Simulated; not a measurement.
C₈H₈O₃Ru⁻, that is Ru(C5H4Me)(CO)2(OH) with one electron more. Total charge -1; doublet. Geometry r2SCAN-D4/def2-SVP, that of the neutral singlet; atoms count from 1.

```xyz
20

Ru    0.4047    0.8552    0.3003
C    -0.5189   -1.0992   -0.4916
C    -0.8263   -1.4024   -1.9233
C     0.6716   -1.4376    0.2169
C     0.5551   -1.0370    1.5772
C    -0.7431   -0.4297    1.7335
C    -1.3995   -0.4661    0.4688
H    -1.5178   -0.6610   -2.3495
H    -1.2968   -2.3955   -2.0213
H     0.0915   -1.4021   -2.5287
H     1.5741   -1.8426   -0.2434
H     1.3081   -1.1646    2.3541
H    -1.1599   -0.0359    2.6610
H    -2.4081   -0.1058    0.2604
C     0.8343    2.1771    1.5198
O     1.0491    2.9697    2.3348
C    -0.3686    2.0705   -0.8535
O    -0.9286    2.7857   -1.5710
O     2.2039    0.8566   -0.6290
H     2.4753    1.7646   -0.8157
```

In the def2 sets Ru takes a core potential; there is no spin–orbit coupling. The highest occupied level of the charge -1 doublet lies above zero (up to 1.62 eV). By energy differences it is unbound by 0.22 eV (vertical, to the charge 0 singlet, at PBE0-D4/def2-TZVP) and held by the finite basis.

(1) Estimate the Mulliken populations from the PBE0/def2-TZVP orbitals of the program.

(2) Where does the spin sit?

(3) And the Mayer bond orders between bonded heavy atoms (over 0.3)?

Answers

(1) 
```csv
atom,charge (e),spin (α − β),d electrons
Ru1,0.55,0.76,6.49
C2,0.11,-0.05,–
C3,-0.48,0.00,–
C4,-0.17,0.27,–
C5,-0.22,-0.05,–
C6,-0.19,0.00,–
C7,-0.27,0.02,–
H8,0.12,0.00,–
H9,0.10,0.00,–
H10,0.14,0.00,–
H11,0.11,-0.02,–
H12,0.10,0.00,–
H13,0.10,0.00,–
H14,0.10,0.00,–
C15,-0.09,-0.03,–
O16,-0.22,-0.01,–
C17,-0.09,-0.03,–
O18,-0.22,-0.01,–
O19,-0.74,0.14,–
H20,0.25,0.01,–
```
Mulliken values and Mayer orders depend strongly on the basis.

(2) Summed by element: Ru 0.76, C 0.12, H 0.00, O 0.12, of 1 unpaired in all. Largest on single atoms: Ru1 0.76, C4 0.27, O19 0.14.

(3) Ru1–C2 0.31 (2.30 Å); Ru1–C5 0.34 (2.29 Å); Ru1–C6 0.30 (2.24 Å); Ru1–C7 0.34 (2.24 Å); Ru1–C15 1.29 (1.85 Å); Ru1–C17 1.29 (1.85 Å); Ru1–O19 0.57 (2.02 Å); C2–C3 0.89 (1.50 Å); C2–C4 1.32 (1.43 Å); C2–C7 1.17 (1.45 Å); C4–C5 1.34 (1.42 Å); C5–C6 1.21 (1.44 Å); C6–C7 1.38 (1.43 Å); C15–O16 2.10 (1.16 Å); C17–O18 2.10 (1.16 Å).
